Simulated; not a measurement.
A geometry optimisation was started from the structure below. Diiodomethane, multiplicity 5.

```xyz
5

I     -1.8135     0.9454    -0.0566
C     -0.0021    -0.2095    -0.0084
I      1.8242     0.9075    -0.0121
H     -0.0167    -0.7978     0.9187
H      0.0080    -0.8457    -0.8415
```
Charge 0, spin multiplicity 5.

Task: Where does a relaxation with PBE0/def2-TZVP with def2 ECPs, unrestricted take it?

Result: After 22 energy evaluations the energy has fallen by 83.6 kcal/mol and it ends as separated CH2 + I2 (closest contact C2···I3 4.0 Å), SMILES II.[CH2]. Against the intended bonding: No longer counted as bonds: I1–C2 (2.15 → 4.03 Å), C2–I3 (2.14 → 4.03 Å). Newly counted as bonds: I1–I3 (3.64 → 3.00 Å). The end point (C2v): very flat minimum (lowest mode 11 cm⁻¹; its symmetry is not resolved).

Final geometry:
```xyz
5

I     -1.4795     2.4208    -0.1022
C     -0.0137    -1.3274     0.0483
I      1.5214     2.3927    -0.0708
H     -0.0267    -1.7092     1.0575
H     -0.0016    -1.7769    -0.9327
```

At this level the state lies 114.7 kcal/mol above the end found at multiplicity 1. At the end point <S²> = 6.01. Spin–orbit coupling is left out, which matters for heavy atoms. Which piece holds the spin is not read from the run. Distances between the pieces and their soft modes are only loosely converged. Bonds are judged by distance (1.2 times the sum of covalent radii, 1.32 for bridging hydrogen, 1.5 where pieces are held stiffly; atoms across a flat four-ring of two O, N, S or halogen bridges, and doubly bridged s-block atoms, are not joined).

The first relaxation and Hessian took very roughly 7 core-minutes.
